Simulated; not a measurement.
All-electron atom: the curium ion Cm53+ in [Kr] 4d7. Method: scalar-relativistic Kohn-Sham, PBE, spin-unpolarised, spherical densities, point nucleus; computed with a radial shooting solver on a logarithmic mesh with Libxc functionals.

Normalised radial functions P(r) = r R(r), r in bohr:

r,3d,4s,5s
0.0009808,0.0001,0.3643,0.2348
0.001429,0.0003,0.4498,0.2899
0.002097,0.0009,0.5417,0.3489
0.003055,0.0024,0.6210,0.3998
0.004449,0.0065,0.6612,0.4252
0.006531,0.0176,0.6139,0.3938
0.009513,0.0458,0.4202,0.2676
0.01385,0.1157,0.0353,0.0180
0.02034,0.2828,-0.5093,-0.3331
0.02963,0.6274,-0.9426,-0.6058
0.04315,1.2420,-0.8143,-0.5032
0.06335,2.1065,0.1942,0.1699
0.09226,2.7976,1.3161,0.8466
0.1344,2.6853,0.8861,0.3773
0.1973,1.6084,-1.2824,-1.0110
0.2873,0.5095,-2.2643,-0.5783
0.4185,0.0645,-1.1054,1.4951
0.6144,0.0020,-0.1522,1.4025
0.8948,0.0000,-0.0044,0.2598
1.303,0.0000,0.0000,0.0077

3d: eigenvalue -6735.8 eV, 0 radial nodes, <r> = 0.129 bohr, 90 % of the charge inside 0.199 bohr. 4s: eigenvalue -4037.8 eV, 3 radial nodes at r = 0.0142, 0.0598, 0.160 bohr, <r> = 0.279 bohr, 90 % of the charge inside 0.395 bohr. 5s (empty): eigenvalue -2275.6 eV, 4 radial nodes at r = 0.0142, 0.0586, 0.149, 0.319 bohr, <r> = 0.484 bohr, 90 % of the charge inside 0.671 bohr.

Timing: the run behind this took 0.19 s (wall time) on one thread (processor not recorded).
